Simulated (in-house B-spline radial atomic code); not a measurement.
Inner levels of livermorium as electrons are removed. A shift is the extra binding of the orbital against the neutral atom ([Rn] 5f14 6d10 7s2 7p4). The density at the nucleus is averaged over the nuclear charge. Computed with a B-spline radial code for spherical atoms: Dirac-Hartree-Fock, average of the configuration, finite nuclei.

For ions that NIST doesn't list, the configuration is carried over from the isoelectronic series.

```tsv
ion	configuration	shift of 4s1/2 (eV)	shift of 3p1/2 (eV)	shift of 2p1/2 (eV)	radius of 4s1/2 (bohr)	radius of 3p1/2 (bohr)	radius of 2p1/2 (bohr)	Σ<r²> (bohr²)	change of density at nucleus (bohr⁻³)
Lv67+	[Kr] 4d10 4f3	3414.56	3753.27	3832.39	0.20644	0.091474	0.028688	1.46	-146654
Lv68+	[Kr] 4d10 4f2	3522.53	3883.12	3962.64	0.2059	0.091441	0.028689	1.3985	-141230
Lv69+	[Kr] 4d10 4f1	3631.32	4014.31	4094.33	0.20535	0.091406	0.02869	1.3383	-135696
Lv70+	[Kr] 4d10	3740.92	4146.83	4227.46	0.20479	0.091371	0.028691	1.2795	-130049
Lv71+	[Kr] 4d9	3843.96	4275.27	4369.21	0.20431	0.091315	0.028688	1.212	-122274
Lv72+	[Kr] 4d8	3947.58	4404.66	4512.17	0.20382	0.091259	0.028685	1.1455	-114391
Lv73+	[Kr] 4d7	4051.8	4535.01	4656.36	0.20333	0.091201	0.028682	1.08	-106402
```

Timing: 8 timed runs behind this needed 0.44 to 2.6 s of wall time each (median 0.71 s), on one thread (processor not recorded).
